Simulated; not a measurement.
Sn, 50 electrons, occupied as [Kr] 4d10 5s2 5p2. All-electron calculation, Dirac Kohn-Sham, PBEsol, spin-unpolarised, spherical densities, finite nucleus; open shells are shared between the two j in proportion to 2j + 1; Fermi nuclear charge, rms radius 4.6519 fm. Program: a radial shooting solver on a logarithmic mesh with Libxc functionals.

X-ray form factor f0, the Fourier transform of the density (f0(0) = 50):

sin(theta)/lambda (1/angstrom)  f0 (electrons)
0.05                                    48.940
0.1                                     46.382
0.15                                    43.326
0.2                                     40.297
0.25                                    37.436
0.3                                     34.761
0.4                                     29.999
0.5                                     26.113
0.6                                     23.107
0.8                                     19.077
1                                       16.365
1.25                                    13.487
1.5                                     10.926
2                                        7.378

Time and hardware: the run behind this needed 0.14 s of wall time on one thread (processor not recorded).
